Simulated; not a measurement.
Ionisation ladder of astatine, from At LXVII to At LXXXV. Each ion is in the ground configuration listed by NIST, and IE = E(next ion) - E(this ion), with E = 0 for the bare nucleus. All-electron calculation, non-relativistic Kohn-Sham, PBE, spin-polarised, spherical densities, point nucleus; open shells are filled with parallel spins first (spin-orbit coupling, left out, can overturn this in heavy ions); relativity is left out, which matters for an element this heavy. Program: a radial shooting solver on a logarithmic mesh with Libxc functionals.

species     configuration  E (hartree)  IE, Delta-SCF (eV)  -e(HOMO) (eV)     HOMO  <r> HOMO (bohr)  IE, NIST (eV)    kind  error (eV)
At LXVII         [Ar] 3d1  -16462.1928              7434.1         7354.5    3d up            0.142           7570  theory      -135.9
At LXVIII            [Ar]  -16188.9936              7867.7         7799.9       3p            0.165           8030  theory      -162.3
At LXIX      [Ne] 3s2 3p5  -15899.8596              8002.5         7935.4  3p down            0.164           8180  theory      -177.5
At LXX       [Ne] 3s2 3p4  -15605.7715              8135.1         8069.3  3p down            0.163           8330  theory      -194.9
At LXXI      [Ne] 3s2 3p3  -15306.8117              8310.6         8241.5    3p up            0.163           8480  theory      -169.4
At LXXII     [Ne] 3s2 3p2  -15001.4016              8448.0         8379.6    3p up            0.162           9330  theory      -882.0
At LXXIII    [Ne] 3s2 3p1  -14690.9448              8583.0         8516.0    3p up            0.161           9500  theory      -917.0
At LXXIV         [Ne] 3s2  -14375.5272              8862.3         8802.9       3s            0.171           9830  theory      -967.7
At LXXV          [Ne] 3s1  -14049.8422              9004.2         8944.5    3s up            0.170           9990  theory      -985.8
At LXXVI             [Ne]  -13718.9422               20906          20724       2p           0.0620          21210  theory      -304.4
At LXXVII    [He] 2s2 2p5  -12950.6744               21266          21087  2p down           0.0617          21600  theory      -334.2
At LXXVIII   [He] 2s2 2p4  -12169.1690               21619          21444  2p down           0.0614          22030  theory      -411.1
At LXXIX     [He] 2s2 2p3  -11374.6881               22098          21913    2p up           0.0610          22420  theory      -321.7
At LXXX      [He] 2s2 2p2  -10562.5904               22467          22283    2p up           0.0607          25580  theory     -3113.0
At LXXXI     [He] 2s2 2p1   -9736.9438               22828          22649    2p up           0.0605          26090  theory     -3261.8
At LXXXII        [He] 2s2   -8898.0231               23328          23196       2s           0.0718          26730  theory     -3402.3
At LXXXIII       [He] 2s1   -8040.7452               23669          23536    2s up           0.0716        27139.0  theory     -3470.2
At LXXXIV            [He]   -7170.9334               96845          96320       1s           0.0177       107930.0  theory    -11085.1
At LXXXV              1s1   -3611.9492               98286          97758    1s up           0.0177         109887  theory    -11601.1

Reference values: NIST Atomic Spectra Database (exp. = measured, semi-emp. = semi-empirical, theory = theoretical value adopted there). Errors are taken from the NIST values before rounding. The ionisation energy per charge of the ion left behind rises most, in proportion, at At LXXXIV ([He]), from 285.17 to 1152.9 eV. Relativity is left out here, which matters for elements this heavy. Open shells are spherical and high-spin; term and fine-structure splittings are not resolved.

Run times: 19 timed runs behind this took 0.04 to 0.14 s of wall time each (median 0.1 s), on one thread (processor not recorded).
